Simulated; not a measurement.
Problem. Excited configurations of At III: one electron is placed in a higher orbital outside [Hg] 6p2. The ground configuration is [Hg] 6p3. All-electron calculation, scalar-relativistic Kohn-Sham, SCAN, spin-polarised, spherical densities, finite nucleus; open shells are filled with parallel spins first (spin-orbit coupling, left out, can overturn this in heavy ions); meta-GGA in the generalised Kohn-Sham scheme; Fermi nuclear charge, rms radius 5.5391 fm. Program: a radial shooting solver on a logarithmic mesh with Libxc functionals. Excitation = E - E(ground); binding = E(ion) - E, where the ion is the core of charge +3; n* = 3/sqrt(2 binding) in atomic units, and the quantum defect is n - n*.

| outer orbital | excitation (eV) | binding (eV) | n* | quantum defect | eigenvalue (eV) | <r> (bohr) |
|---|---|---|---|---|---|---|
| 5f | 19.093 | 9.944 | 3.509 | 1.491 | -7.136 | 3.602 |
| 6d | 14.410 | 14.627 | 2.893 | 3.107 | -11.843 | 3.453 |
| 6f | 22.633 | 6.404 | 4.373 | 1.627 | -5.212 | 7.627 |
| 7p | 17.390 | 11.647 | 3.242 | 3.758 | -10.060 | 5.190 |
| 7f | 24.706 | 4.331 | 5.317 | 1.683 | -3.650 | 12.41 |

Estimate the row for 7d.

Solution. excitation (eV) 21.222; binding (eV) 7.815; n* 3.958; quantum defect 3.042; eigenvalue (eV) -6.589; <r> (bohr) 7.146. The Delta-SCF ionisation energy is 29.037 eV (NIST Atomic Spectra Database: 26.58 eV, semi-empirical). Self-interaction in the functional shifts the binding energies and quantum defects, so they are the method's values and not measured ones. Open shells are spherical and high-spin; term and fine-structure splittings are not resolved. Spin-orbit splitting is averaged out at the scalar-relativistic level.

Time and hardware: 8 timed runs behind this took 0.29 to 0.44 s of wall time each (median 0.41 s), on one thread (processor not recorded).
